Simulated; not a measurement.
Reaction (redistribution): `CO[SiH2]S[SiH2]O` + `PS` → `CO[SiH2]P` + `O[SiH2]SS`

Calculated with an electronic-structure code (gas phase, PBE0-D4/def2-TZVP geometries, no zero-point term in ΔE). CCSD(T)/CBS is the MP2 limit (def2-TZVPP, def2-QZVPP) plus CCSD(T) − MP2 in def2-TZVPP, frozen cores. This one scheme is used for every species. Functionals use def2-TZVPP. Each species was taken in one conformer, which may not be the lowest.

`CO[SiH2]S[SiH2]O`:

Z-matrix (Å, degrees):
```
C
O 1 1.418
H 1 1.090 2 108.0
H 1 1.094 2 111.0 3 119.6
H 1 1.095 2 111.0 3 -119.1
Si 2 1.651 1 121.6 3 174.1
S 6 2.126 2 111.1 1 66.5
H 6 1.484 2 110.7 1 -51.7
H 6 1.479 2 104.2 1 -173.3
Si 7 2.151 6 95.2 2 60.3
O 10 1.637 7 111.8 6 -56.0
H 10 1.485 7 107.6 6 66.4
H 10 1.478 7 106.9 6 -173.9
H 11 0.965 10 115.1 7 45.9
```

`PS`:

Z-matrix (Å, degrees):
```
P
S 1 2.116
H 1 1.419 2 97.5
H 1 1.419 2 97.4 3 -94.1
H 2 1.342 1 94.4 3 -132.7
```

`CO[SiH2]P`:

```xyz
11

C    -0.399    0.896   -1.611
O     0.318   -0.230   -1.160
Si    0.034   -0.952    0.288
P     0.424    0.486    1.983
H    -0.282    1.747   -0.930
H    -0.009    1.178   -2.590
H    -1.468    0.675   -1.710
H     0.902   -2.152    0.307
H    -1.399   -1.350    0.410
H     1.812    0.192    2.058
H     0.067   -0.489    2.954
```

`O[SiH2]SS`:

Z-matrix (Å, degrees):
```
Si
S 1 2.146
O 1 1.637 2 112.9
H 1 1.480 2 106.6 3 -117.2
H 1 1.484 2 106.9 3 122.4
S 2 2.068 1 95.0 3 -59.0
H 3 0.960 1 116.1 2 61.2
H 6 1.347 2 98.4 1 -88.4
```

CCSD(T)/CBS gives +1.13 eV.

Problem. Another level gave +1.12 eV. Which?
A. ωB97X-V/def2-TZVPP
B. SCS-MP2/def2-TZVPP
C. PBE-D4/def2-TZVPP
D. MP2/def2-TZVPP

Solution. A. ωB97X-V 1.12, PBE-D4 1.03, SCS-MP2/def2-TZVPP 1.17, MP2/def2-TZVPP 1.21 eV.

Largest T1 diagnostic among the species: 0.012.

The D4 term adds +0.06 eV with B3LYP and +0.04 eV with PBE0; it sums over pairs of atoms, weighted by their polarisabilities, and B3LYP, whose exchange is more repulsive, gets the larger term. From PBE to PBE0 (25 % exact exchange), in def2-TZVPP and without D4, ΔE moves by +0.06 eV.

B3LYP here is the variant with VWN-RPA as its local correlation; programs differ in this.

CCSD(T)/CBS has its own doubt, a few kJ/mol and more with outer-core shells, so smaller differences from it don't rank the levels.

Wall-clock times of runs on species here (5 to 14 atoms): PBE0-D4/def2-TZVPP single point (4 runs), 1.1 to 4.2 s each on 2 to 4 threads, plus one NVIDIA H100 GPU for one of the runs; wB97X-V/def2-TZVPP single point (4 runs), 2.7 to 9 s each on 2 to 4 threads, plus one NVIDIA H100 GPU for one of the runs; CCSD(T)/def2-TZVPP single point (4 runs), 4.2 to 66 s each on 2 to 4 threads, plus one NVIDIA H100 GPU for one of the runs; PBE0-D4/def2-TZVP vibrational analysis (2 runs), 20 s to 2.2 min each on 2 to 4 threads. They ran on various AMD EPYC, Arm Neoverse and Intel Xeon processors (where recorded). Some hosts and some GPUs were shared with other jobs. The program was a development build.
